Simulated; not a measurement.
Reactions of C₂H₇FGe, SMILES `FC[CH2][GeH3]`.

Calculated with an electronic-structure code (gas phase, PBE0-D4/def2-TZVP geometries, no zero-point term in ΔE). CCSD(T)/CBS is the MP2 limit (def2-TZVPP, def2-QZVPP) plus CCSD(T) − MP2 in def2-TZVPP, frozen cores. This one scheme is used for every species, atoms too. For atomizations the MP2-based limit and the directly extrapolated one differ by several kJ/mol either way, and by 10 to 25 for some Ge, Se and Sn compounds, so smaller differences from it don't rank the levels. Functionals use def2-TZVPP. Open shells (•) are unrestricted, without spin–orbit coupling. Spin–orbit coupling would lower the free atoms: a little for C, F; clearly for Ge. Bonds to Ge, Se are less sure, by a few kJ/mol each and by 10 to 20 or more in all where they break to atoms, as the def2 sets lack core-valence functions. Scalar relativity is left out up to krypton. Each species was taken in one conformer, which may not be the lowest.

```json
{"reaction": "`FC[CH2][GeH3]` → `[CH2][CH2][GeH3]`• + F•", "r2SCAN-D4 (kJ/mol)": "457"}
{"reaction": "`FC[CH2][GeH3]` + `NBF` → `NB(F)[CH2][GeH3]` + fluoromethane", "r2SCAN-D4 (kJ/mol)": "-46"}
{"reaction": "`FC[CH2][GeH3]` + `N=C=S` → `S=C=[N][GeH3]` + `CCF`", "r2SCAN-D4 (kJ/mol)": "-65"}
{"reaction": "`FC[CH2][GeH3]` → `C[CH](F)[GeH3]`", "r2SCAN-D4 (kJ/mol)": "10"}
{"reaction": "`FC[CH2][GeH3]` → `CCF` + `[GeH2]`", "r2SCAN-D4 (kJ/mol)": "160"}
{"reaction": "`FC[CH2][GeH3]` → 2 C• + F• + Ge• + 7 H•", "r2SCAN-D4 (kJ/mol)": "3765"}
{"reaction": "`FC[CH2][GeH3]` → `F[CH2][GeH3]` + `[CH2]` (triplet)", "r2SCAN-D4 (kJ/mol)": "438"}
{"reaction": "`FC[CH2][GeH3]` + `[GeH3][SeH]` → `[GeH3][Se][GeH3]` + `CCF`", "r2SCAN-D4 (kJ/mol)": "-85"}
{"reaction": "`FC[CH2][GeH3]` + `C[O][AlH2]` → `C[O][AlH][CH2]F` + `[CH3][GeH3]`", "r2SCAN-D4 (kJ/mol)": "-16"}
{"reaction": "`FC[CH2][GeH3]` + `CC(O)F` → `CC(F)OCCF` + GeH₄", "r2SCAN-D4 (kJ/mol)": "57"}
```

Task: Give the CCSD(T)/CBS values in the same order. (Best estimate.)

Result: The calculation gave: 480, -44, -68, 13, 151, 3770, 464, -82, -12, 63 kJ/mol.

Largest T1 diagnostic: 0.019, for `N=C=S`.

Wall times of runs on species here (3 to 15 atoms): PBE0-D4/def2-TZVPP single point (20 runs), 0.45 to 10 s each on 2 to 4 threads, plus one NVIDIA H100 GPU for one of the runs; PBE0-D4/def2-TZVP relaxation (20 runs), 2.4 to 78 s each on 2 to 4 threads, plus one NVIDIA H100 GPU for one of the runs; CCSD(T)/def2-TZVPP single point (20 runs), 1 s to 7 min each on 2 to 4 threads, plus one NVIDIA H100 GPU for 2 of the runs; PBE0-D4/def2-TZVP vibrational analysis (17 runs), 1.9 s to 3.9 min each on 2 to 4 threads. They ran on various AMD EPYC, Arm Neoverse and Intel Xeon processors (where recorded). Some hosts and some GPUs were shared, so the times are rough. The program was a development build.
